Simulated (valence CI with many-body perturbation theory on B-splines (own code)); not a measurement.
# Sg LXXXIV: magnetic and hyperfine properties of the levels

Computed by configuration interaction combined with many-body perturbation theory (CI+MBPT): five valence electrons over a frozen Dirac-Fock core [Ar], radial functions for each j: 7 s, 7 p, 8 d, 6 f, 4 g, 1 h, with the one-electron correlation potential Σ1 (screened to all orders), the two-electron term Σ2, the three-electron term Σ3, Breit, model QED; selected single and double excitations, second order for the rest, scaled by the run's own slope (own B-spline code, finite nucleus).

No measured spectrum was set against this ion. As an estimate, large intervals hold to a few tenths of a per cent, small ones and those within an open d or f shell to about a per cent. Excitations out of the core, of the other parity, are not computed and may begin above about 410 eV (a cautious bound); beyond it only levels of the ground parity were kept, without lifetimes. Only levels of the ground parity were solved; by the run's estimate the other parity begins above the list, which can be wrong where configurations are misplaced.

A/g_I is the dipole constant over the nuclear g factor μ/I (μ in nuclear magnetons, uniformly magnetised nucleus), B/Q the quadrupole constant per barn. Both hold the static response of the core; the bare values leave it out. Large factors of s and p1/2 electrons are usually good to 5 to 10 %; those of open d and f shells near neutrality can be off by tens of per cent, and small factors of p3/2, d and f electrons come from cancelling terms and can be off by a factor of two or in sign, in half-filled shells by more. B is blank for J = 1/2, where it vanishes, and for nearly pure S terms. Energies count from the lowest level.

Levels are named by their leading jj configuration (3d3/2^4 stands for four electrons in 3d with j = 3/2), which in mixed levels can hold well under half, so a name can repeat and another be missing. Letters in brackets count levels of one name in rising energy.

```tsv
Level	E (× 10³ cm⁻¹)	g	A/g_I (MHz)	A/g_I bare	B/Q (MHz/b)	B/Q bare
(3d3/2^4 3d5/2) J=5/2	0.00	1.194	136000	139000	289000	288000
(3d3/2^3 3d5/2^2) J=5/2 [a]	2951.4	1.288	73600	78200	84800	83700
(3d3/2^3 3d5/2^2) J=11/2	3065.4	1.069	207000	210000	-57100	-59200
(3d3/2^3 3d5/2^2) J=7/2 [a]	3075.3	1.147	154000	158000	301000	301000
(3d3/2^3 3d5/2^2) J=3/2 [a]	3119.3	1.076	212000	215000	253000	252000
(3d3/2^3 3d5/2^2) J=9/2	3160.8	1.108	182000	185000	321000	320000
(3d3/2^3 3d5/2^2) J=5/2 [b]	3226.7	1.103	186000	189000	-37000	-36600
(3d3/2^3 3d5/2^2) J=7/2 [b]	3275.2	1.040	227000	229000	-346000	-346000
(3d3/2^3 3d5/2^2) J=1/2	3315.9	1.650	-126000	-117000		
(3d3/2^3 3d5/2^2) J=3/2 [b]	3551.3	0.802	368000	368000	-365000	-365000
(3d3/2^2 3d5/2^3) J=5/2 [a]	6018.9	1.328	39400	44200	6230	6250
(3d3/2^2 3d5/2^3) J=11/2	6103.5	1.078	199000	202000	1650	1690
(3d3/2^2 3d5/2^3) J=7/2 [a]	6125.6	1.194	126000	130000	-3690	-3690
(3d3/2^2 3d5/2^3) J=9/2 [a]	6138.9	1.125	169000	173000	-10400	-10400
(3d3/2^2 3d5/2^3) J=13/2	6145.1	1.050	217000	219000	67.1	88.7
(3d3/2^2 3d5/2^3) J=1/2 [a]	6241.9	0.374	644000	641000		
(3d3/2^2 3d5/2^3) J=5/2 [b]	6249.5	1.008	243000	245000	-7870	-7790
(3d3/2^2 3d5/2^3) J=3/2 [a]	6251.7	1.137	163000	166000	148	54.7
(3d3/2^2 3d5/2^3) J=9/2 [b]	6305.3	1.077	200000	203000	2590	2600
(3d3/2^2 3d5/2^3) J=7/2 [b]	6332.3	0.962	272000	274000	-2270	-2280
(3d3/2^2 3d5/2^3) J=3/2 [b]	6368.6	0.850	342000	343000	11300	11400
(3d3/2^2 3d5/2^3) J=5/2 [c]	6387.4	1.035	226000	228000	5930	5820
(3d3/2^2 3d5/2^3) J=7/2 [c]	6454.6	1.008	244000	246000	2120	2100
(3d3/2^2 3d5/2^3) J=1/2 [b]	6471.0	1.714	-198000	-190000		
(3d3/2^2 3d5/2^3) J=9/2 [c]	6568.9	1.092	190000	193000	28700	28800
```

Time and hardware: the run behind this took 37 s of wall time on one thread of Intel Xeon at 2.3 GHz. The host was shared, so the time is rough.
